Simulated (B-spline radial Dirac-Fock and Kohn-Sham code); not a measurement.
# Core and valence levels of Md¹⁵⁺

System: the Md¹⁵⁺ ion in the configuration 1s2 2s2 2p6 3s2 3p6 3d10 4s2 4p6 4d10 4f14 5s2 5p6 5d10 5f6 6s2; nuclear rms radius 5.8921 fm (A = 258).

Method: ΔSCF Dirac-Fock with Breit, self-energy and vacuum polarisation, finite nucleus, configuration average. Computed with a B-spline atomic structure program. Correlation energy is missing from these numbers. Energies are counted from the vacuum level.

All terms are in eV, carry their sign (relaxation lowers the binding energy) and add up to the binding energy; ⟨r⟩ is the mean radius of the orbital in the initial state.

| subshell | −ε (Koopmans) | relaxation | Gaunt | retardation | self-energy | vacuum polarisation | binding energy | ⟨r⟩ (bohr) |
| --- | --- | --- | --- | --- | --- | --- | --- | --- |
| 1s | 146970.9 | -107.94 | -741.09 | 72.22 | -505.10 | 146.17 | 145835.2 | 0.012 |
| 2s | 28923.0 | -61.96 | -95.28 | 7.74 | -88.46 | 25.15 | 28710.2 | 0.049 |
| 2p1/2 | 27972.8 | -68.62 | -159.05 | 13.77 | -12.38 | 4.19 | 27750.7 | 0.039 |
| 2p3/2 | 21808.8 | -60.31 | -95.12 | 23.96 | -8.25 | -0.70 | 21668.3 | 0.050 |
| 3s | 7825.8 | -33.08 | -19.85 | 1.71 | -20.78 | 5.98 | 7759.8 | 0.127 |
| 3p1/2 | 7389.6 | -34.97 | -32.58 | 2.23 | -3.48 | 1.11 | 7321.9 | 0.119 |
| 3p3/2 | 5922.2 | -30.45 | -18.97 | 5.03 | -2.28 | -0.23 | 5875.3 | 0.139 |
| 3d3/2 | 5251.1 | -34.52 | -14.45 | 1.49 | 1.20 | -0.26 | 5204.6 | 0.120 |
| 3d5/2 | 4973.4 | -33.11 | -10.27 | 1.62 | 0.52 | -0.24 | 4931.9 | 0.126 |
| 4s | 2361.7 | -13.49 | -4.95 | 0.44 | -5.73 | 1.66 | 2339.7 | 0.274 |
| 4p1/2 | 2157.6 | -13.79 | -8.13 | 0.53 | -0.85 | 0.30 | 2135.7 | 0.271 |
| 4p3/2 | 1752.3 | -11.53 | -4.29 | 1.28 | -0.54 | -0.08 | 1737.2 | 0.309 |
| 4d3/2 | 1432.8 | -12.01 | -2.68 | 0.24 | 0.38 | -0.09 | 1418.7 | 0.302 |
| 4d5/2 | 1360.9 | -11.38 | -1.65 | 0.28 | 0.20 | -0.08 | 1348.3 | 0.313 |
| 4f5/2 | 939.6 | -12.63 | -0.26 | -0.09 | 0.36 | -0.07 | 926.9 | 0.296 |
| 4f7/2 | 919.8 | -12.29 | 0.22 | -0.08 | 0.29 | -0.06 | 907.9 | 0.301 |
| 5s | 781.7 | -3.73 | -1.30 | 0.12 | -1.55 | 0.45 | 775.7 | 0.556 |
| 5p1/2 | 693.6 | -3.59 | -2.04 | 0.13 | -0.19 | 0.07 | 688.0 | 0.572 |
| 5p3/2 | 586.0 | -2.69 | -1.02 | 0.33 | -0.11 | -0.03 | 582.4 | 0.644 |
| 5d3/2 | 453.1 | -2.35 | -0.50 | 0.05 | 0.12 | -0.03 | 450.4 | 0.689 |
| 5d5/2 | 436.3 | -2.12 | -0.28 | 0.06 | 0.07 | -0.03 | ? | 0.712 |
| 5f | 285.1 | -1.37 | 0.09 | -0.02 | 0.08 | -0.02 | 283.8 | 0.840 |
| 6s | 318.2 | -0.55 | -0.38 | 0.03 | -0.47 | 0.14 | 317.0 | 1.075 |

Task: Which binding energy belongs in the row of 5d5/2?

Result: 434.0 eV, the sum of the terms in that row (to rounding).

For the deepest level, K (1s), the Breit terms make up -0.459 % of the binding energy, QED -0.246 % and orbital relaxation -0.074 %.

Spin-orbit splittings: 2p 6082.4 eV, 3p 1446.6 eV, 3d 272.7 eV, 4p 398.5 eV, 4d 70.42 eV, 4f 19.09 eV, 5p 105.6 eV, 5d 16.36 eV.

Going to the tabulated ground configuration of the next ion removes an electron from O6,7 (5f), computed at 283.8 eV. NIST lists 307 ± 15 eV as the ionisation energy of this species (theoretical), +23.18 eV from the computed value. Where a p, d or f shell is open in either ion the computed value averages over both j values and all terms, while the table refers to the lowest levels; that difference holds spin-orbit splitting (largest in heavy or highly charged ions), term energies where several electrons share open shells, and correlation, and it can reach 10 % or more.
